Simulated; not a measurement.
The numbers below are computed, except where a source is named.
All-electron atom: Np LXXXVI in [He] 2s2 2p4. Level of theory: Dirac Kohn-Sham, LB94 model potential, spin-unpolarised, spherical densities, finite nucleus; open shells fill j = l - 1/2 first; Fermi nuclear charge, rms radius 5.7436 fm (a radial shooting solver on a logarithmic mesh with Libxc functionals).

Unscreened Slater integrals over Kohn-Sham orbitals (hartree). Large and small components are both included. Empty in this configuration: 3s1/2.

| integral | value |
|---|---|
| F0(2p3/2,2p3/2) | 16.957 |
| F2(2p3/2,2p3/2) | 8.0673 |
| F0(2p3/2,2p1/2) | 18.576 |
| G2(2p3/2,2p1/2) | 7.6030 |
| F0(2p3/2,2s1/2) | 16.682 |
| G1(2p3/2,2s1/2) | 9.4349 |
| F0(2p3/2,1s1/2) | 23.122 |
| G1(2p3/2,1s1/2) | 3.7341 |
| F0(2p3/2,3s1/2) | 8.8845 |
| G1(2p3/2,3s1/2) | 0.94755 |
| F0(2p1/2,2p1/2) | 20.977 |
| F0(2p1/2,2s1/2) | 18.290 |
| G1(2p1/2,2s1/2) | 8.9208 |
| F0(2p1/2,1s1/2) | 29.554 |
| G1(2p1/2,1s1/2) | 4.6721 |
| F0(2p1/2,3s1/2) | 9.2560 |
| G1(2p1/2,3s1/2) | 0.97397 |
| F0(2s1/2,2s1/2) | 16.720 |
| F0(2s1/2,1s1/2) | 24.651 |
| G0(2s1/2,1s1/2) | 3.3305 |
| F0(2s1/2,3s1/2) | 8.9037 |
| G0(2s1/2,3s1/2) | 0.92697 |
| F0(1s1/2,1s1/2) | 71.719 |
| F0(1s1/2,3s1/2) | 10.907 |
| G0(1s1/2,3s1/2) | 0.82560 |
| F0(3s1/2,3s1/2) | 6.8532 |

Cost: the run behind this needed 0.09 s on one thread (processor not recorded).
